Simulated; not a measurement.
Isolated molecules relaxed with PBE0-D4/def2-TZVP; ΔE leaves out vibrations. CCSD(T)/CBS is the MP2 limit (def2-TZVPP, def2-QZVPP) plus CCSD(T) − MP2 in def2-TZVPP, frozen cores. Functionals use def2-TZVPP. B3LYP here is the variant with VWN-RPA as its local correlation; programs differ in this. For Ge outer-core shells are correlated without core-valence functions, which leaves a few kJ/mol of doubt a bond. Scalar relativity is left out up to krypton. Each species was taken in one conformer, which may not be the lowest.

`[CH3][Ge]([NH2])([Cl])[Cl]` + `O[SiH]1CN1` → `[CH3][Ge]([NH2])([OH])[Cl]` + `Cl[SiH]1CN1`  (redistribution)

Problem. Is it downhill or uphill in electronic energy at CCSD(T)/CBS, and by how much? (Best estimate.)

Solution. The program gave: Uphill: ΔE = +33.7 kJ/mol.

Problem. What do these levels give: PBE0-D4, B3LYP-D4, PBE, MP2/def2-TZVPP, CCSD(T)/def2-TZVPP, MP2/def2-QZVPP? (An estimate is asked.)

Solution. The calculation gave: PBE0-D4 33.0, B3LYP-D4 35.7, PBE 28.6, MP2/def2-TZVPP 34.8, CCSD(T)/def2-TZVPP 34.1, MP2/def2-QZVPP 34.8 kJ/mol.

Largest T1 diagnostic among the species: 0.012.

From PBE to PBE0 (25 % exact exchange), in def2-TZVPP and without D4, ΔE moves by +3.8 kJ/mol. In def2-TZVPP, CCSD(T) changes the Hartree–Fock value by −7.8 kJ/mol (the triples alone add −1.4 kJ/mol) and MP2 changes it by −7.1 kJ/mol.

Wall times of runs on species here (8 to 11 atoms): PBE0-D4/def2-TZVPP single point (4 runs), 2 to 6.5 s each; PBE0-D4/def2-TZVP vibrational analysis (3 runs), 97 s to 2.3 min each. They ran on 2 to 4 threads of various AMD EPYC, Arm Neoverse and Intel Xeon processors. The hosts were shared, so the times are rough. The program was a development build.
